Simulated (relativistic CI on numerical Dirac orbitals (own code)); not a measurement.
Fm31+: q coefficients and field-shift factors

These numbers are calculated, not measured: Dirac-Coulomb-Breit CI, separate exchange-only KLI orbitals for each configuration, derivatives by finite differences, unscaled Slater integrals, QED left out (own radial code, finite nucleus).

Configuration list (outside the closed core [Kr] 4d10 4f14): 5s²5p⁶5d, 5s²5p⁶5f, 5s²5p⁵5d², 5s²5p⁶6s, 5s5p⁶5d², 5s²5p⁵5d5f, 5s²5p⁶6p. Double excitations out of closed p, d and f shells are left out; levels of such configurations are missing from the list, as are those of other unlisted configurations, and high levels can miss mixing partners.

With x = (α/α₀)² − 1 an excitation energy changes as ω = ω₀ + qx; K = 2q/ω₀ is the relative enhancement. Terms are leading LS components, so labels can repeat. The field-shift factor is F = δν/δ⟨r²⟩ for the transition from the lowest level.

Lowest level 5s²5p⁶5d ²D3/2.

```
            Level  ω₀ (cm⁻¹)  q (cm⁻¹)      K  F (GHz/fm²)
   5s²5p⁶5d ²D5/2     161411    163900   2.03         26.9
 5s²5p⁵5d² ⁴D°3/2     999622     56570  0.113         77.1
 5s²5p⁵5d² ⁴D°1/2    1003831     67460  0.134         78.2
 5s²5p⁵5d² ⁴F°5/2    1021227     59870  0.117         78.3
 5s²5p⁵5d² ²G°7/2    1031692     55330  0.107         77.6
 5s²5p⁵5d² ²P°3/2    1074586     64510   0.12         79.8
 5s²5p⁵5d² ⁴D°5/2    1144874    217400   0.38          103
 5s²5p⁵5d² ⁴G°9/2    1165328    218100  0.374          104
 5s²5p⁵5d² ⁴F°7/2    1167334    221900   0.38          105
 5s²5p⁵5d² ⁴D°3/2    1178321    222900  0.378          103
 5s²5p⁵5d² ⁴P°5/2    1181187    221800  0.376          105
5s²5p⁵5d² ²H°11/2    1190685    220700  0.371          106
 5s²5p⁵5d² ²G°7/2    1194030    218200  0.366          105
```

At this charge energies of transitions that change n are usually good to better than 1 %, and those within a shell (Δn = 0) to a few per cent.
